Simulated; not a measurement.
Ts, configuration [Rn] 5f14 6d10 7s2 7p5 (a chosen configuration; the ground configuration is not known). Method: Dirac Kohn-Sham, BLYP, spin-unpolarised, spherical densities, finite nucleus; open shells fill j = l - 1/2 first; Fermi nuclear charge, rms radius 6.13 fm (estimated from 0.836 A^(1/3) + 0.57 fm); computed with a radial shooting solver on a logarithmic mesh with Libxc functionals.

Radial electron density D(r) = 4 pi r^2 rho(r):

| r (bohr) | D(r) (e/bohr) |
|---|---|
| 0.0004298 | 43.26 |
| 0.0005044 | 51.42 |
| 0.0005919 | 60.73 |
| 0.0006946 | 71.25 |
| 0.0008151 | 83.04 |
| 0.0009565 | 96.10 |
| 0.001122 | 110.4 |
| 0.001328 | 126.5 |
| 0.001558 | 142.7 |
| 0.001829 | 159.4 |
| 0.002146 | 175.8 |
| 0.002518 | 191.4 |
| 0.002955 | 205.3 |
| 0.003468 | 216.4 |
| 0.00407 | 223.7 |
| 0.004776 | 226.6 |
| 0.005604 | 224.5 |
| 0.006577 | 217.8 |
| 0.007718 | 207.8 |
| 0.00913 | 196.0 |
| 0.01071 | 187.0 |
| 0.01257 | 183.4 |
| 0.01475 | 187.6 |
| 0.01731 | 199.8 |
| 0.02032 | 216.7 |
| 0.02384 | 232.2 |
| 0.02798 | 239.1 |
| 0.03284 | 233.5 |
| 0.03853 | 218.2 |
| 0.04522 | 203.4 |
| 0.05307 | 201.6 |
| 0.06227 | 216.7 |
| 0.07367 | 239.0 |
| 0.08645 | 245.1 |
| 0.1014 | 225.3 |
| 0.119 | 192.7 |
| 0.1397 | 174.5 |
| 0.1639 | 182.3 |
| 0.1924 | 195.0 |
| 0.2258 | 181.9 |
| 0.2649 | 140.8 |
| 0.3109 | 100.2 |
| 0.3649 | 83.69 |
| 0.4282 | 84.62 |
| 0.5025 | 82.14 |
| 0.5944 | 67.65 |
| 0.6975 | 50.30 |
| 0.8186 | 36.92 |
| 0.9606 | 28.09 |
| 1.127 | 21.59 |
| 1.323 | 16.11 |
| 1.552 | 11.51 |
| 1.822 | 7.888 |
| 2.138 | 5.221 |
| 2.509 | 3.354 |
| 2.944 | 2.090 |
| 3.455 | 1.248 |
| 4.087 | 0.6736 |
| 4.796 | 0.3366 |
| 5.628 | 0.1460 |
| 6.605 | 0.05293 |
| 7.751 | 0.01549 |
| 9.096 | 0.003550 |
| 10.67 | 0.0006133 |

D(r) has 5 maxima, at r = 0.00485, 0.0282, 0.0831, 0.195, 0.449 bohr, and minima at 0.0126, 0.0498, 0.143, 0.383 bohr, inside which lie 2.34, 10.40, 30.26, 63.86 electrons.

Run time: the calculation behind this took 0.34 s (wall time) on one thread (processor not recorded).
